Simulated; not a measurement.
Mulliken charges of `CC#[N+][Ga-]([Cl])([Cl])[Cl]` from ωB97M-V/def2-TZVPP (PBE0-D4/def2-TZVP geometry).

```csv
atom,x (Å),y (Å),z (Å),charge (e)
C1,0.069,-1.413,1.780,-0.170
C2,0.029,-0.522,0.649,0.066
N3,-0.003,0.184,-0.248,-0.031
Ga4,-0.055,1.470,-1.865,0.515
Cl5,2.046,1.667,-2.275,-0.279
Cl6,-1.031,3.168,-0.981,-0.279
Cl7,-1.207,0.307,-3.256,-0.278
H8,0.200,-2.438,1.432,0.152
H9,0.902,-1.139,2.429,0.152
H10,-0.866,-1.335,2.337,0.152
```

Question: By hand: the dipole of these point charges (1 e Å = 4.8032 D).

Answer: Σ q r = (0.050, -1.224, 1.543) e Å, of length 1.970 e Å = 9.46 D.

Question: How does the dipole of the full density compare? (Estimate.)

Answer: The calculation gave: (0.053, -1.245, 1.572) e Å, 9.64 D; the point charges give 0.98 times that, at 0° from its direction.

Point charges leave out the atoms' own dipoles, such as those of lone pairs, and Mulliken's split depends on the basis, so the close match here is no proof of good charges.

Wall-clock times of runs on this molecule (10 atoms): PBE0-D4/def2-TZVPP single point, 2.5 s; B97M-V/def2-TZVPP single point, 4.6 s; PBE0-D4/def2-TZVP relaxation, 18 s; PBE0-D4/def2-TZVP vibrational analysis, 2.4 min. They ran on 4 threads of AMD EPYC 9R45. The hosts were shared with other jobs. The program was a development build.
